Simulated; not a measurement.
Program: an electronic-structure code. Geometries: PBE0-D4/def2-TZVP. ΔE: electronic, gas phase. CCSD(T)/CBS is the MP2 limit (def2-TZVPP, def2-QZVPP) plus CCSD(T) − MP2 in def2-TZVPP, frozen cores. Functionals use def2-TZVPP. For Se outer-core shells are correlated without core-valence functions, which leaves a few kJ/mol of doubt a bond. Scalar relativity is left out up to krypton. Each species was taken in one conformer, which may not be the lowest.

`C[Se][SiH3]` + `CC(=N)BCl` → `C[Se]BCl` + `CC(=N)[SiH3]`  (redistribution)

CCSD(T)/CBS gives -1.3 kcal/mol.

Q: Another level gave -1.7 kcal/mol. Which?
A. PBE/def2-TZVPP
B. PBE0/def2-TZVPP
C. BHLYP-D4/def2-TZVPP
D. HF/def2-TZVPP

A: B. PBE0 -1.7, PBE -3.1, BHLYP-D4 0.1, HF/def2-TZVPP 2.3 kcal/mol.

Largest T1 diagnostic among the species: 0.012.

Leaving LDA and LC-ωPBE aside and taking each functional with its dispersion term where it has one, the values, not all of them listed here, spread over 3.2 kcal/mol, from PBE-D4 to BHLYP-D4. LDA lies −0.9 kcal/mol from PBE without D4. From BLYP to BHLYP (50 % exact exchange), in def2-TZVPP and without D4, ΔE moves by +2.6 kcal/mol.

CCSD(T)/CBS has its own doubt, a few kJ/mol and more with outer-core shells, so smaller differences from it don't rank the levels.

Wall-clock times of runs on species here (8 to 11 atoms): LC-wPBE/def2-TZVPP single point (3 runs), 1.9 to 3.9 s each; CCSD(T)/def2-TZVPP single point (4 runs), 75 s to 7.9 min each. They ran on 2 to 4 threads of Arm Neoverse N1 or Arm Neoverse V1 (where recorded). Some hosts were shared, so the times are rough. The program was a development build.
